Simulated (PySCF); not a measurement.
Here is a job for PySCF.
```python
from pyscf import gto, scf

mol = gto.M(
    atom='''
C     2.49150028   -0.00179715   -0.65492045
O     1.25339447   -0.67085803   -0.73597767
Ge   -0.32490791   -0.06843478   -0.17943878
C    -0.85234141    1.59070044   -1.16786850
C    -1.46535352   -1.68091895   -0.36147306
Cl   -0.07546202    0.46374212    1.87585238
H     2.67578181    0.38388018    0.35093529
H     3.26499084   -0.73050638   -0.90275162
H     2.54290500    0.82749082   -1.36525533
H    -1.84839740    1.90077108   -0.87129235
H    -0.84296326    1.40139261   -2.23639062
H    -0.15756662    2.39569055   -0.94415197
H    -2.48086583   -1.46353930   -0.04510811
H    -1.47677487   -2.00902980   -1.39503664
H    -1.06718972   -2.48089446    0.25499504
''',
    basis='def2-sv(p)',
    verbose=4,
    max_memory=1800,
)

mf = scf.RHF(mol)
mf = mf.density_fit(auxbasis='def2-universal-jkfit')
mf.kernel()
```

### Question
What does this run give for the Mulliken (on the basis functions themselves) charges in atom order, total energy, HOMO-LUMO gap, number of basis functions, HOMO energy, nuclear repulsion energy?

### Answer

```yaml
Mulliken (on the basis functions themselves) charges in atom order: C1 -0.03, O2 -0.77, Ge3 1.20, C4 -0.70, C5 -0.66, Cl6 -0.39, H7 0.11, H8 0.13, H9 0.10, H10 0.17, H11 0.17, H12 0.17, H13 0.16, H14 0.17, H15 0.18
total_energy: -2728.072323 Ha
HOMO-LUMO gap: 15.31 eV
number_of_basis_functions: 124
HOMO energy: -11.19 eV
nuclear_repulsion_energy: 603.6427 Eh
```
